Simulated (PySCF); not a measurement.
**Electric field gradients of Tc(SH)(CO)5, C5HO5STc**

Bonds: Tc1-S2 2.518 Å, Tc1-C4 1.935 Å, Tc1-C6 1.996 Å, Tc1-C8 1.990 Å, Tc1-C10 1.995 Å, Tc1-C12 1.991 Å, C4-O5 1.145 Å, C6-O7 1.136 Å, C8-O9 1.137 Å, C10-O11 1.136 Å, C12-O13 1.137 Å. S2 carries H3.

Method: field gradients with picture change at PBE0/pcSseg-1 (x2c-TZVPall-2c with s functions decontracted on Tc), 2c X2C, spin–orbit coupling included (SNSO), no solvent, finite nuclei, PBE0-D3(BJ)/def2-SVP geometry; PySCF 2.14 with density-fitted X2C routines.

Quadrupole moments (barn): 99Tc -0.129, 33S -0.0678, 17O -0.02558. Density functionals give field gradients at transition metals only roughly, most of all for d10 centres.

(1) Give Vzz, the asymmetry η and eQq/h.

(2) What do the heavy atoms' gradients become without picture change?

Answers

(1) 
| nucleus | atoms | Vzz (au) | η | eQq/h (MHz) |
| --- | --- | --- | --- | --- |
| 99Tc | Tc1 | -0.153 | 0.53 | 4.64 |
| 33S | S2 | -2.403 | 0.51 | 38.3 |
| 17O | O5 | -0.182 | 0.40 | 1.09 |
| 17O | O7/O9/O11/O13 | -0.324 | 0.35 | 1.94 |

(2) 
```csv
atoms,with picture change,without
Tc1,-0.153,-0.123
```

Vzz in au. Without picture change the untransformed operator acts on decoupled orbitals, whose amplitude near the nucleus is too large, though p and d parts of opposite sign can make the total fall.

The PySCF run behind this (13 atoms in its input) took 8.6 min of wall time on one thread of AMD EPYC 7R43, with a peak memory of 2.2 GiB. The host was shared, so the time is rough.
